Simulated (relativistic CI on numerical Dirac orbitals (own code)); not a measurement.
## What each ingredient does to the levels of Hs35+

Base calculation: Dirac-Coulomb-Breit CI, separate exchange-only KLI orbitals for each configuration, QED by a radiative potential, unscaled Slater integrals.

Configurations in the expansion (outside the closed core [Kr] 4d10 4f14): 5s²5p⁶5d⁵, 5s²5p⁶5d⁴5f, 5s²5p⁵5d⁶, 5s²5p⁶5d⁴5g, 5s²5p⁶5d⁴6s, 5s²5p⁵5d⁵5f, 5s5p⁶5d⁶, 5s²5p⁶5d³5f6s, 5s²5p⁶5d⁴6p, 5s²5p⁵5d⁵5g, 5s5p⁶5d⁵5f, 5s²5p⁶5d³6s6p, 5s²5p⁶5d⁴6d, 5s²5p⁶5d⁴7s, 5s²5p⁶5d³6s², 5s²5p⁶5d²5f6s², 5s²5p⁶5d²5g6s², 5s²5p⁵5d³5f6s², 5p⁶5d⁷, 5p⁵5d⁸, 5p⁵5d⁷5f. Double excitations out of closed p, d and f shells are left out; levels of such configurations are missing from the list, as are those of other unlisted configurations, and high levels can miss mixing partners. These lack a partner that the ground configuration has and come out too high: 5s²5p⁵5d⁵5g.

The lowest level and the first level of each name with at least 55 % of one term (blank where a level has no safe partner in the second run):

```
            Level  Base (cm⁻¹)  Shift (cm⁻¹)
  5s²5p⁶5d⁵ ²D5/2            0             0
  5s²5p⁶5d⁵ ²D3/2       332895          -479
  5s²5p⁶5d⁵ ⁴G9/2       484548          -926
 5s²5p⁶5d⁵ ²I13/2       494973          -928
  5s²5p⁶5d⁵ ⁴D1/2       495616          -928
  5s²5p⁶5d⁵ ²G7/2       524199          -925
  5s²5p⁶5d⁵ ⁴F5/2       530932          -929
  5s²5p⁶5d⁵ ²P3/2       606037          -921
5s²5p⁵5d⁶ ⁴H°13/2      1713481         +2159
5s²5p⁵5d⁶ ⁴I°15/2      1743727         +2168
```

At this charge energies of transitions that change n are usually good to better than 1 %, and those within a shell (Δn = 0) to a few per cent. Terms inside the open d or f shell come out 10 to 20 % too wide with unscaled integrals.

Problem. One thing was changed in a second run, which moved the levels as shown. Which?
A. QED terms removed
B. Breit term removed
C. only the first configuration
D. configuration mixing switched off

Solution. A. QED terms removed. QED shifts follow the density of s (and p1/2) electrons at the nucleus, so configurations move by their count of such electrons; where none moves, the smaller shifts of p3/2 electrons and of j = l + 1/2 against j = l − 1/2 set the pattern.

LS names give the leading component of a level, which can be under half, so a name can repeat, a term be missing and a line seem to break the LS rules.

Time and hardware: of two timed runs behind this, the shorter took 16 s of wall time and the longer 17 s, on one thread of Arm Neoverse V1. The hosts were shared, so the times are rough.
